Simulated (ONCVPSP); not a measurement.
**Pseudopotential generation for aluminium (Al): ONCV, LDA (Perdew-Zunger), scalar-relativistic.**

aluminium, optimised norm-conserving Vanderbilt (ONCV), made with ONCVPSP 4.0.1 (LDA (Perdew-Zunger), scalar-relativistic). Core [Ne], reference 3s2 3p1. Waves: 3s: rc 2.20 bohr, ncon 4, nbas 7, qcut 3.3 1/bohr, 2 projectors, debl 1.5 Ha; 3p: rc 2.50 bohr, ncon 4, nbas 7, qcut 2.8 1/bohr, 2 projectors, debl 3.5 Ha; d scattering state at 0.46 Ha: rc 2.65 bohr, ncon 5, nbas 8, qcut 4 1/bohr, 2 projectors, debl 2.4 Ha. Local part: polynomial inside 1.55 bohr (lpopt 5, dvloc0 -1 Ha). Core correction: polynomial model core, fcfact 0.35.

Results:

```
Cutoffs needed             : 5.2 Ha and 19 Ha (the cutoffs (Ha) at which the residual kinetic energy of the hardest occupied pseudo-wave falls to 1 and 0.1 mHa per electron) The cutoffs count occupied waves only; projector 2 of the d channel, the hardest unoccupied one, needs 34 Ha at the loose tolerance.
Ghost test                 : no bound ghost flagged; GHOST(+) flagged for d at 97.3 eV, s at 98.1 eV
Largest excitation error   : -13 meV (all-electron minus pseudo) for 3s0 3p3, out of 4 test configurations
rms error of d²Exc/dni dnj : 3.37 mHa without and 0.21 mHa with the model core
```

Generation and tests took about 6.4 s on one core of a shared server CPU.
